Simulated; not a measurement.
Input (BLYP/def2-TZVPD):

Input:
```yaml
crystal:
  periodic: [false, false, false]
  atoms:
    - {symbol: B, position_ang: [0.22645289, 0.26515512, 0.04119097]}
    - {symbol: Cl, position_ang: [-1.55168755, -0.01159838, -0.48890061]}
    - {symbol: F, position_ang: [0.46900764, 1.60343943, -0.03537415]}
    - {symbol: S, position_ang: [1.31408470, -0.97247237, 0.52648268]}
basis:
  gaussian:
    orbitals: def2-TZVPD
hamiltonian:
  xc: {name: BLYP}
total_charge: -1
output: {forces: true}
```

End of the output:

```
integrals: 0.09 GiB planned
935 factors; their error is unknown
mean field: 0.59 GiB planned
mean field evaluation 1: about -26756.3425 eV, gradient 2.8e1 eV
mean field evaluation 2: about -26744.6577 eV, gradient 7.3e1 eV
mean field evaluation 4: about -26758.2336 eV, gradient 6.4e0 eV
mean field evaluation 8: about -26758.3431 eV, gradient 4.6e-2 eV
mean field evaluation 16: about -26758.3351 eV, gradient 4.7e-5 eV
mean field -26758.33514009 eV, -983.3506789474 hartree, gradient 4.7e-5 eV, S^2 0.000000; 0 other end points of the search recorded, 0 dependent functions left out
the calculation of the forces begins
reference -26758.33543984 eV, -983.3506899629 hartree; 24, 24 occupied and 145, 145 virtual orbitals, 935 factors
Total energy: -26758.33543984 eV, -983.3506899629 hartree
Atom 0 at     0.226453     0.265155     0.041191 Å, force    -0.125600    -0.147740    -0.022769 eV/Å
Atom 1 at    -1.551688    -0.011598    -0.488901 Å, force    -0.307697    -0.066850    -0.089559 eV/Å
Atom 2 at     0.469008     1.603439    -0.035374 Å, force     0.132464     0.546874    -0.020752 eV/Å
Atom 3 at     1.314085    -0.972472     0.526483 Å, force     0.300833    -0.332284     0.133080 eV/Å
Dipole moment:    -0.420442     0.336413    -0.171341 e Å
```

It need not be the lowest isomer of its formula. Whether it binds its extra electron was not tested at this geometry.
